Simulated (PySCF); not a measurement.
PySCF input for Ga(F)2(SeH) (F₂GaHSe), SMILES [F][Ga]([F])[SeH], PBE0/def2-TZVPD. Geometry: ωB97X-D3(BJ)/def2-SVP. The structure was generated by enumeration; whether it is a known compound was not checked. One conformer was computed; it need not be the lowest.

```python
import numpy as np
from pyscf import gto, scf, dft, lo
from pyscf.data import radii
from pyscf.prop.polarizability import rks as pol

mol = gto.M(
    atom='''
    Ga    0.00295535    0.74815688   -0.00000000
    F     1.44956983    1.71822503    0.00000000
    F    -1.49277564    1.64400919    0.00000000
    Se    0.05041289   -1.52609611    0.00000000
    H    -1.41680181   -1.56570361    0.00000000
    ''',
    basis='def2-TZVPD',
    charge=0,
    spin=0,
    symmetry=True,
    max_memory=1600,
    verbose=4,
)
mf = dft.RKS(mol, xc='pbe0').density_fit(auxbasis='def2-universal-jkfit')
mf.grids.level = 3
mf.conv_tol = 1e-10
mf.max_cycle = 100
mf.kernel()
mf.analyze()

# [left out here: the lines that compute and print the populations, bond orders and multipoles]
```

It prints:

```
PySCF version 2.14.0

[INPUT] verbose = 4
[INPUT] num. atoms = 5
[INPUT] num. electrons = 84
[INPUT] charge = 0
[INPUT] spin (= nelec alpha-beta = 2S) = 0
[INPUT] symmetry True subgroup None
[INPUT] Mole.unit = angstrom
[INPUT] Symbol           X                Y                Z      unit          X                Y                Z       unit  Magmom
[INPUT]  1 Ga     0.002955350000   0.748156880000   0.000000000000 AA    0.005584802102   1.413811601409   0.000000000000 Bohr   0.0
[INPUT]  2 F      1.449569830000   1.718225030000   0.000000000000 AA    2.739289977132   3.246974727073   0.000000000000 Bohr   0.0
[INPUT]  3 F     -1.492775640000   1.644009190000   0.000000000000 AA   -2.820937125022   3.106727115368   0.000000000000 Bohr   0.0
[INPUT]  4 Se     0.050412890000  -1.526096110000   0.000000000000 AA    0.095266555248  -2.883903687664   0.000000000000 Bohr   0.0
[INPUT]  5 H     -1.416801810000  -1.565703610000   0.000000000000 AA   -2.677367393688  -2.958751015143   0.000000000000 Bohr   0.0

nuclear repulsion = 541.837479922085
point group symmetry = Cs
symmetry origin: [ 2.24967373e-10 -2.02470646e-09  0.00000000e+00]
symmetry axis x: [ 1.00000000e+00 -2.39770027e-09  0.00000000e+00]
symmetry axis y: [2.39770027e-09 1.00000000e+00 0.00000000e+00]
symmetry axis z: [0. 0. 1.]
num. orbitals of irrep A' = 135
num. orbitals of irrep A" = 65
number of shells = 70
number of NR pGTOs = 339
number of NR cGTOs = 200
basis = def2-TZVPD
ecp = {}


[settings echo left out]
init E= -4524.93378911269
HOMO (A") = -0.291809668373036  LUMO (A') = -0.104833228960608  gap/eV = 5.08789
cycle= 1 E= -4526.01056583512  delta_E= -1.08  |g|= 1.16  |ddm|= 2.13
HOMO (A') = -0.256334703883207  LUMO (A') = -0.0707713460652185  gap/eV = 5.04944
cycle= 2 E= -4525.54228395227  delta_E= 0.468  |g|= 2.17  |ddm|= 1.88
HOMO (A") = -0.292183587168198  LUMO (A') = -0.0747855159141681  gap/eV = 5.91570
cycle= 3 E= -4526.18443316053  delta_E= -0.642  |g|= 0.195  |ddm|= 1.29
HOMO (A") = -0.303881707540869  LUMO (A') = -0.0692765141606523  gap/eV = 6.38393
cycle= 4 E= -4526.18901975003  delta_E= -0.00459  |g|= 0.0738  |ddm|= 0.147
HOMO (A") = -0.302469407303803  LUMO (A') = -0.0702119043705067  gap/eV = 6.32005
cycle= 5 E= -4526.18960570931  delta_E= -0.000586  |g|= 0.0171  |ddm|= 0.0391
HOMO (A") = -0.302363268063489  LUMO (A') = -0.0696552812183493  gap/eV = 6.33231
cycle= 6 E= -4526.18962976506  delta_E= -2.41e-05  |g|= 0.00302  |ddm|= 0.0111
HOMO (A") = -0.301776113989566  LUMO (A') = -0.0696017578767059  gap/eV = 6.31779
cycle= 7 E= -4526.18963161664  delta_E= -1.85e-06  |g|= 0.00098  |ddm|= 0.00346
HOMO (A") = -0.301920512232075  LUMO (A') = -0.0696045392883979  gap/eV = 6.32164
cycle= 8 E= -4526.18963188611  delta_E= -2.69e-07  |g|= 0.000278  |ddm|= 0.00123
HOMO (A") = -0.301926721681745  LUMO (A') = -0.0696088593508208  gap/eV = 6.32169
cycle= 9 E= -4526.18963189794  delta_E= -1.18e-08  |g|= 0.000121  |ddm|= 0.000199
HOMO (A") = -0.301923079500382  LUMO (A') = -0.0696102162804965  gap/eV = 6.32155
cycle= 10 E= -4526.18963190031  delta_E= -2.37e-09  |g|= 2.75e-05  |ddm|= 9.23e-05
HOMO (A") = -0.30192387432432  LUMO (A') = -0.0696086734626955  gap/eV = 6.32162
cycle= 11 E= -4526.1896319005  delta_E= -1.89e-10  |g|= 1.18e-05  |ddm|= 3.11e-05
HOMO (A") = -0.301923976666057  LUMO (A') = -0.0696086198509521  gap/eV = 6.32162
cycle= 12 E= -4526.18963190053  delta_E= -2.73e-11  |g|= 2.37e-06  |ddm|= 1.09e-05
HOMO (A") = -0.30192382006528  LUMO (A') = -0.0696088476451947  gap/eV = 6.32161
Extra cycle  E= -4526.18963190054  delta_E= -1.18e-11  |g|= 3.61e-06  |ddm|= 3.37e-06
converged SCF energy = -4526.18963190054
**** SCF Summaries ****
Total Energy =                       -4526.189631900539098
Nuclear Repulsion Energy =             541.837479922084754
One-electron Energy =                -7388.425112903151785
Two-electron Energy =                 2320.398001080528047
Two-electron Coulomb Energy =         2503.336453761408848
DFT Exchange-Correlation Energy =     -182.938452680880630
HOMO-LUMO gap [eV] =                     6.321612392748595
Wave-function symmetry = A'
occupancy for each irrep:     A'   A"
                              31   11
**** MO energy ****
MO #1 (A' #1), energy= -454.317630348914 occ= 2
MO #2 (A' #2), energy= -372.956494233325 occ= 2
MO #3 (A' #3), energy= -58.2628949612284 occ= 2
MO #4 (A' #4), energy= -52.2736015249759 occ= 2
MO #5 (A' #5), energy= -52.2729024109383 occ= 2
MO #6 (A" #1), energy= -52.2711781062055 occ= 2
MO #7 (A' #6), energy= -46.098145879646 occ= 2
MO #8 (A" #2), energy= -40.8140382323358 occ= 2
MO #9 (A' #7), energy= -40.8094903954207 occ= 2
MO #10 (A' #8), energy= -40.8088934363075 occ= 2
MO #11 (A' #9), energy= -24.7456059034488 occ= 2
MO #12 (A' #10), energy= -24.7449935283068 occ= 2
MO #13 (A' #11), energy= -7.93115852807659 occ= 2
MO #14 (A' #12), energy= -5.85702615068975 occ= 2
MO #15 (A' #13), energy= -5.85458191504055 occ= 2
MO #16 (A" #3), energy= -5.84852137185307 occ= 2
[...]
pop of  0 Ga 6s           0.00065
pop of  0 Ga 7s           0.00100
pop of  0 Ga 2px          1.99996
pop of  0 Ga 2py          1.99996
pop of  0 Ga 2pz          1.99996
pop of  0 Ga 3px          1.99983
pop of  0 Ga 3py          1.99983
pop of  0 Ga 3pz          1.99982
pop of  0 Ga 4px          0.32653
pop of  0 Ga 4py          0.47549
pop of  0 Ga 4pz          0.28622
pop of  0 Ga 5px          0.01203
pop of  0 Ga 5py          0.01363
pop of  0 Ga 5pz          0.00401
pop of  0 Ga 6px          0.00024
pop of  0 Ga 6py          0.00035
pop of  0 Ga 6pz          0.00030
pop of  0 Ga 3dxy         1.99756
pop of  0 Ga 3dyz         1.99932
pop of  0 Ga 3dz^2        1.99699
pop of  0 Ga 3dxz         1.99966
pop of  0 Ga 3dx2-y2      1.99908
pop of  0 Ga 4dxy         0.00295
pop of  0 Ga 4dyz         0.00397
pop of  0 Ga 4dz^2        0.00092
pop of  0 Ga 4dxz         0.00369
pop of  0 Ga 4dx2-y2      0.00546
pop of  0 Ga 5dxy         0.00071
pop of  0 Ga 5dyz         0.00224
pop of  0 Ga 5dz^2        0.00051
pop of  0 Ga 5dxz         0.00179
pop of  0 Ga 5dx2-y2      0.00192
pop of  0 Ga 6dxy         0.00108
pop of  0 Ga 6dyz         0.00022
pop of  0 Ga 6dz^2        0.00013
pop of  0 Ga 6dxz         0.00021
pop of  0 Ga 6dx2-y2      0.00070
pop of  0 Ga 7dxy         0.00106
pop of  0 Ga 7dyz         0.00030
pop of  0 Ga 7dz^2        0.00003
pop of  0 Ga 7dxz         0.00010
pop of  0 Ga 7dx2-y2      0.00014
pop of  0 Ga 4f-3         0.00152
pop of  0 Ga 4f-2         0.00115
pop of  0 Ga 4f-1         0.00074
pop of  0 Ga 4f+0         0.00146
pop of  0 Ga 4f+1         0.00039
pop of  0 Ga 4f+2         0.00069
pop of  0 Ga 4f+3         0.00267
pop of  1 F 1s            1.99997
pop of  1 F 2s            1.85767
pop of  1 F 3s            0.00207
pop of  1 F 4s            0.00079
pop of  1 F 5s            0.00060
pop of  1 F 6s            0.00036
pop of  1 F 2px           1.82120
pop of  1 F 2py           1.88652
pop of  1 F 2pz           1.91738
pop of  1 F 3px           0.00141
pop of  1 F 3py           0.00273
pop of  1 F 3pz           0.00218
pop of  1 F 4px           0.00091
pop of  1 F 4py           0.00101
pop of  1 F 4pz           0.00080
pop of  1 F 5px           0.00067
pop of  1 F 5py           0.00080
pop of  1 F 5pz           0.00092
pop of  1 F 3dxy          0.00224
pop of  1 F 3dyz          0.00046
pop of  1 F 3dz^2         0.00077
pop of  1 F 3dxz          0.00092
pop of  1 F 3dx2-y2       0.00143
pop of  1 F 4dxy          0.00089
pop of  1 F 4dyz          0.00017
pop of  1 F 4dz^2         0.00033
pop of  1 F 4dxz          0.00028
pop of  1 F 4dx2-y2       0.00046
pop of  1 F 5dxy          0.00019
pop of  1 F 5dyz          0.00007
pop of  1 F 5dz^2         0.00013
pop of  1 F 5dxz          0.00005
pop of  1 F 5dx2-y2       0.00015
pop of  1 F 4f-3          0.00005
pop of  1 F 4f-2          0.00001
pop of  1 F 4f-1          0.00001
pop of  1 F 4f+0          0.00001
pop of  1 F 4f+1          0.00002
pop of  1 F 4f+2          0.00000
pop of  1 F 4f+3          0.00003
pop of  2 F 1s            1.99997
pop of  2 F 2s            1.85962
pop of  2 F 3s            0.00219
pop of  2 F 4s            0.00078
pop of  2 F 5s            0.00064
pop of  2 F 6s            0.00040
pop of  2 F 2px           1.81378
pop of  2 F 2py           1.89518
pop of  2 F 2pz           1.91756
pop of  2 F 3px           0.00133
pop of  2 F 3py           0.00287
pop of  2 F 3pz           0.00220
pop of  2 F 4px           0.00093
pop of  2 F 4py           0.00079
pop of  2 F 4pz           0.00077
pop of  2 F 5px           0.00063
pop of  2 F 5py           0.00073
pop of  2 F 5pz           0.00090
pop of  2 F 3dxy          0.00211
pop of  2 F 3dyz          0.00039
pop of  2 F 3dz^2         0.00076
pop of  2 F 3dxz          0.00096
pop of  2 F 3dx2-y2       0.00151
pop of  2 F 4dxy          0.00084
pop of  2 F 4dyz          0.00016
pop of  2 F 4dz^2         0.00034
pop of  2 F 4dxz          0.00028
pop of  2 F 4dx2-y2       0.00050
pop of  2 F 5dxy          0.00022
pop of  2 F 5dyz          0.00009
pop of  2 F 5dz^2         0.00016
pop of  2 F 5dxz          0.00004
pop of  2 F 5dx2-y2       0.00016
pop of  2 F 4f-3          0.00006
pop of  2 F 4f-2          0.00001
pop of  2 F 4f-1          0.00001
pop of  2 F 4f+0          0.00001
pop of  2 F 4f+1          0.00002
pop of  2 F 4f+2          0.00000
pop of  2 F 4f+3          0.00002
pop of  3 Se 1s           1.99997
pop of  3 Se 2s           1.99963
pop of  3 Se 3s           1.99875
pop of  3 Se 4s           1.72993
pop of  3 Se 5s           0.00218
pop of  3 Se 6s           0.00170
pop of  3 Se 7s           0.00059
pop of  3 Se 2px          1.99998
pop of  3 Se 2py          1.99998
pop of  3 Se 2pz          1.99998
pop of  3 Se 3px          1.99980
pop of  3 Se 3py          1.99980
pop of  3 Se 3pz          1.99985
pop of  3 Se 4px          1.17519
pop of  3 Se 4py          1.36224
pop of  3 Se 4pz          1.83826
pop of  3 Se 5px          0.00873
pop of  3 Se 5py          0.00432
pop of  3 Se 5pz          0.00093
pop of  3 Se 6px          0.00039
pop of  3 Se 6py          0.00046
pop of  3 Se 6pz          0.00082
pop of  3 Se 7px          0.00013
pop of  3 Se 7py          0.00053
pop of  3 Se 7pz          0.00022
pop of  3 Se 3dxy         1.99987
pop of  3 Se 3dyz         1.99991
pop of  3 Se 3dz^2        1.99990
pop of  3 Se 3dxz         1.99991
pop of  3 Se 3dx2-y2      1.99981
pop of  3 Se 4dxy         0.00262
pop of  3 Se 4dyz         0.00402
pop of  3 Se 4dz^2        0.00575
pop of  3 Se 4dxz         0.00149
pop of  3 Se 4dx2-y2      0.01008
pop of  3 Se 5dxy         0.00059
pop of  3 Se 5dyz         0.00035
pop of  3 Se 5dz^2        0.00042
pop of  3 Se 5dxz         0.00014
pop of  3 Se 5dx2-y2      0.00059
pop of  3 Se 6dxy         0.00029
pop of  3 Se 6dyz         0.00018
pop of  3 Se 6dz^2        0.00013
pop of  3 Se 6dxz         0.00002
pop of  3 Se 6dx2-y2      0.00010
pop of  3 Se 7dxy         0.00019
pop of  3 Se 7dyz         0.00019
pop of  3 Se 7dz^2        0.00003
pop of  3 Se 7dxz         0.00001
pop of  3 Se 7dx2-y2      0.00004
pop of  3 Se 4f-3         0.00022
pop of  3 Se 4f-2         0.00001
pop of  3 Se 4f-1         0.00044
pop of  3 Se 4f+0         0.00057
pop of  3 Se 4f+1         0.00050
pop of  3 Se 4f+2         0.00004
pop of  3 Se 4f+3         0.00024
pop of  4 H 1s            0.88718
pop of  4 H 2s            0.00651
pop of  4 H 3s            0.00083
pop of  4 H 2px           0.00346
pop of  4 H 2py           0.00059
pop of  4 H 2pz           0.00131
pop of  4 H 3px           0.00047
pop of  4 H 3py           0.00110
pop of  4 H 3pz           0.00006
 [note: PySCF takes these on meta-Lowdin orbitals]
 ** Mulliken atomic charges  **
charge of    0Ga =      1.07112
charge of    1F =     -0.50666
charge of    2F =     -0.50994
charge of    3Se =     -0.15300
charge of    4H =      0.09849
Dipole moment(X, Y, Z, Debye): -0.49299, -2.52212,  0.00000
Mulliken charges [ 0.7496 -0.3037 -0.3074 -0.3616  0.2231] spin [0. 0. 0. 0. 0.]
lowdin charges [ 0.2745 -0.2847 -0.2841  0.495  -0.2008] spin [0. 0. 0. 0. 0.]
meta_lowdin charges [ 1.0711 -0.5067 -0.5099 -0.153   0.0985] spin [0. 0. 0. 0. 0.]
IAO charges [ 1.1427 -0.5282 -0.5312 -0.1741  0.0909] spin [0. 0. 0. 0. 0.]
bond order Ga1-F2: Mayer 0.956, Wiberg (Lowdin) 1.551
bond order Ga1-F3: Mayer 0.946, Wiberg (Lowdin) 1.540
bond order F2-F3: Mayer 0.010, Wiberg (Lowdin) 0.165
bond order Ga1-Se4: Mayer 1.162, Wiberg (Lowdin) 1.616
bond order F2-Se4: Mayer 0.008, Wiberg (Lowdin) 0.197
bond order F3-Se4: Mayer 0.012, Wiberg (Lowdin) 0.202
bond order Ga1-H5: Mayer 0.007, Wiberg (Lowdin) 0.238
bond order Se4-H5: Mayer 0.904, Wiberg (Lowdin) 1.403
dipole / D [-0.493  -2.5221  0.    ] traceless quadrupole (Buckingham) / D A [[-2.694   1.9915  0.    ]
 [ 1.9915 -3.1369  0.    ]
 [ 0.      0.      5.8309]]
ESP charges [ 0.7852 -0.3397 -0.3748 -0.1923  0.1216]
Isotropic polarizability 53.9538965106
Polarizability anisotropy 20.5600697437
```

Self-consistency was reached.

Cost: about 40 core-seconds (a rough figure).
